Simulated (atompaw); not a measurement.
## Re (Z = 75) PAW (atompaw): all-electron and pseudo phase curves

* Element: Re
* Generator: atompaw 4.2.0.5
* Type: PAW
* Functional: LDA (PW92)
* Relativity: scalar-relativistic
* Frozen core: [Kr] 4d10 4f14 5s2
* Valence charge: 13
* Reference configuration: 5p6 5d5 6s1.5 6p0 (charge +0.5)
* Partial waves: 6s (bound): rc 2.55 bohr; 6s channel at 1.65 Ry: rc 2.55 bohr; 5p (bound): rc 1.95 bohr; 6p (bound, empty): rc 1.75 bohr; 5d (bound): rc 2.55 bohr; 5d channel at -0.3 Ry: rc 2.55 bohr
* Local potential: bessel scheme, radius 1.85 bohr
* Core correction: smooth core density matched at 2.30 bohr
* Augmentation charge: sinc compensation charge, radius 2.40 bohr; PAW radius 2.55 bohr; waves and projectors: custom rrkj gramschmidtortho

The phase is arctan(r·u′/u) with u = r·R(r), unwrapped; energies in Ry, scanned from -6 to 5 Ry. A pole is an energy at which the radial function vanishes at the test radius. The pseudo phase is shifted by a multiple of π to meet the all-electron one at the reference energy, and phase errors are pseudo minus all-electron; the curves can meet again beyond the range given. Levels narrower than the energy grid can be missing from the lists of poles.

Problem. For each channel, where are the poles, and over which energies does the pseudopotential scatter like the atom?

Solution.

```json
{"channel": "s", "radius (bohr)": "2.56", "reference energy (Ry)": "-0.70", "poles, all-electron": "1.93", "poles, pseudo": "1.93, 3.18", "unbroken range about the reference energy with phases within 0.05 rad": "below 3.1", "phase error 1 Ry above the reference energy (rad)": "-0.000"}
{"channel": "p", "radius (bohr)": "2.56", "reference energy (Ry)": "-0.31", "poles, all-electron": "-3.66, 3.70", "poles, pseudo": "-3.66, 3.74", "unbroken range about the reference energy with phases within 0.05 rad": "the whole range", "phase error 1 Ry above the reference energy (rad)": "+0.001"}
{"channel": "d", "radius (bohr)": "2.56", "reference energy (Ry)": "-0.68", "poles, all-electron": "-0.09", "poles, pseudo": "-0.09", "unbroken range about the reference energy with phases within 0.05 rad": "below 2.8", "phase error 1 Ry above the reference energy (rad)": "+0.000"}
```

Phases in the s channel:

```tsv
E (Ry)	all-electron	pseudo
-6.00	1.400	1.389
-5.76	1.392	1.384
-5.52	1.385	1.379
-5.28	1.378	1.373
-5.04	1.371	1.367
-4.80	1.363	1.360
-4.56	1.355	1.352
-4.32	1.346	1.343
-4.08	1.335	1.333
-3.84	1.324	1.322
-3.60	1.311	1.309
-3.36	1.296	1.294
-3.12	1.278	1.277
-2.88	1.257	1.256
-2.64	1.232	1.230
-2.40	1.200	1.198
-2.16	1.158	1.157
-1.92	1.103	1.102
-1.68	1.026	1.026
-1.44	0.912	0.912
-1.20	0.731	0.731
-0.96	0.428	0.428
-0.72	-0.042	-0.042
-0.48	-0.550	-0.550
-0.24	-0.908	-0.908
0.00	-1.123	-1.123
0.24	-1.256	-1.256
0.48	-1.344	-1.344
0.72	-1.407	-1.407
0.96	-1.454	-1.454
1.20	-1.491	-1.491
1.44	-1.522	-1.522
1.68	-1.548	-1.548
1.92	-1.570	-1.570
2.16	-1.590	-1.591
2.40	-1.609	-1.609
2.64	-1.627	-1.628
2.88	-1.644	-1.647
3.12	-1.662	-1.685
3.36	-1.680	-4.814
3.60	-1.698	-4.836
3.84	-1.719	-4.858
4.08	-1.741	-4.881
4.32	-1.767	-4.909
4.56	-1.798	-4.941
4.80	-1.835	-4.982
```

Run time: the atompaw run behind this needed 14 s on one thread (processor not recorded).
